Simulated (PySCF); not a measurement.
B3LYP has the VWN-RPA correlation part, as in Gaussian. 

Z-matrix (Å, degrees):
```
Ta
O 1 1.7504
N 1 2.0181 2 109.19
C 3 1.4504 1 121.77 2 166.65
H 4 1.1111 3 111.48 1 0.34
H 4 1.1171 5 106.74 3 122.36
H 4 1.1171 5 107.28 6 114.63
C 3 1.4537 4 112.82 5 177.93
H 8 1.1069 3 110.62 4 -178.82
H 8 1.1168 9 108.01 3 122.28
H 8 1.1170 9 107.98 10 115.41
N 1 2.0181 2 109.15 9 128.38
C 12 1.4504 1 121.78 2 166.59
H 13 1.1111 12 111.48 1 0.30
H 13 1.1171 14 106.75 12 122.36
H 13 1.1171 14 107.29 15 114.63
C 12 1.4537 13 112.82 14 177.92
H 17 1.1068 12 110.62 13 -178.82
H 17 1.1168 18 108.01 12 122.28
H 17 1.1170 18 107.98 19 115.40
N 1 2.0181 2 109.17 18 128.40
C 21 1.4505 1 121.80 2 166.58
H 22 1.1110 21 111.48 1 0.28
H 22 1.1171 23 106.75 21 122.36
H 22 1.1171 23 107.29 24 114.63
C 21 1.4537 22 112.81 23 177.93
H 26 1.1069 21 110.62 22 -178.84
H 26 1.1168 27 108.01 21 122.28
H 26 1.1170 27 107.98 28 115.40
```
Charge 0, spin multiplicity 1.

Task: What is the computed total energy, charge on the central atom (Mulliken) and HOMO (B3LYP-D3(BJ)/def2-TZVP // PBE-D3(BJ)/def2-SVP (PySCF 2.14.0))?

Result: 
| Property | Value |
|---|---|
| total energy | -536.3895 Ha |
| charge on the central atom (Mulliken) | 1.04 e |
| HOMO | -5.71 eV |
